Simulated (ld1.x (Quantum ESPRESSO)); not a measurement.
## Np (Z = 93): one change to a TM potential, before and after

ld1.x (Quantum ESPRESSO) 7.5 input, shortened:

```
&input
   title='Np', zed=93., rel=1, dft='PZ', iswitch=3,
   config='[Rn] 5f4 6d1 7s1.75 7p0.25'
 /
 &inputp
   pseudotype=2, tm=.true., lloc=0,
   nlcc=.false.
 /
4
7P  2  1   0.25   0.00  4.20  4.20  0.0
6D  3  2   1.00   0.00  3.00  3.00  0.0
5F  4  3   4.00   0.00  1.25  1.25  0.0
7S  1  0   1.75   0.00  2.45  2.45  0.0
 &test
   configts(1)='5f4 6d1 7s1.75 7p0.25'
 /
```

All-electron outer shells of the reference configuration (LDA (PZ), scalar-relativistic, ld1.x):

```json
{"shell": "6s", "level (eV)": "-50.56", "outermost node (bohr)": "0.76", "outermost maximum (bohr)": "1.31"}
{"shell": "6p", "level (eV)": "-24.50", "outermost node (bohr)": "0.87", "outermost maximum (bohr)": "1.58"}
{"shell": "5f", "level (eV)": "-4.78", "outermost node (bohr)": "0.43", "outermost maximum (bohr)": "1.02"}
{"shell": "7s", "level (eV)": "-4.72", "outermost node (bohr)": "1.71", "outermost maximum (bohr)": "3.38"}
{"shell": "6d", "level (eV)": "-2.72", "outermost node (bohr)": "1.05", "outermost maximum (bohr)": "2.35"}
{"shell": "7p", "level (eV)": "-1.41", "outermost node (bohr)": "2.17", "outermost maximum (bohr)": "4.85"}
```

Change: wave 6d (bound): rc 3.00 bohr becomes 6d (bound): rc 2.06 bohr.

Cutoffs: the cutoffs (Ry, on a coarse ladder) from which the occupation-weighted sum of valence levels, in a spherical-Bessel basis at the reference potential, stays within 10 and 1 mRy of its value at 400 Ry; they do not see the model core or the augmentation charge, which bear on the density cutoff. Errors are all-electron minus pseudo energies relative to the spin-unpolarised reference configuration.

Predict the effect on cutoff, ghosts and configuration errors.

The potential gets neither clearly harder nor softer (140 Ry and 160 Ry → 140 Ry and 160 Ry); the errors of the 9 common tests hardly move; neither file shows a bound ghost.

| quantity | base | changed |
| --- | --- | --- |
| cutoff, loose | 140 Ry | 140 Ry |
| cutoff, tight | 160 Ry | 160 Ry |
| bound ghosts | none | none |
| error for 5f4 6d1 7s2 7p0, meV [ΔE -0.82 eV] | +1.0 | +1.0 |
| error for 5f4 6d1 7s1 7p0, meV [ΔE 6.23 eV] | +14 | +14 |
| error for 5f4 6d1 7s0 7p0, meV [ΔE 18.78 eV] | +97 | +97 |
| error for 5f4 6d1 7s0 7p2, meV [ΔE 6.18 eV] | +9.7 | +9.5 |
| error for 5f4 6d0 7s2 7p1, meV [ΔE 0.82 eV] | +32 | +33 |
| error for 5f4 6d1 7s0 7p1, meV [ΔE 10.47 eV] | +34 | +34 |
| error for 5f3 6d2 7s1 7p0, meV [ΔE 9.93 eV] | +274 | +270 |
| error for 5f4 6d1 7s1.75 7p0.25 (spin-polarised), meV [ΔE -2.39 eV] | +5981 | +5977 |
| error for 5f4 6d1 7s2 7p0 (spin-polarised), meV [ΔE -3.08 eV] | +5911 | +5907 |
| s: phases at 4.53 bohr within 0.05 rad from the reference energy up to (Ry; the scan ends near 5) | 0.0 | 0.0 |
| p: phases at 4.53 bohr within 0.05 rad from the reference energy up to (Ry; the scan ends near 5) | 1.2 | 1.2 |
| d: phases at 4.53 bohr within 0.05 rad from the reference energy up to (Ry; the scan ends near 5) | 0.7 | 0.7 |
| f: phases at 4.53 bohr within 0.05 rad from the reference energy up to (Ry; the scan ends near 5) | n/a | n/a |

Time and hardware: of two timed runs behind this, the shorter took 2.2 s of wall time and the longer 3.3 s, on one thread (processor not recorded).
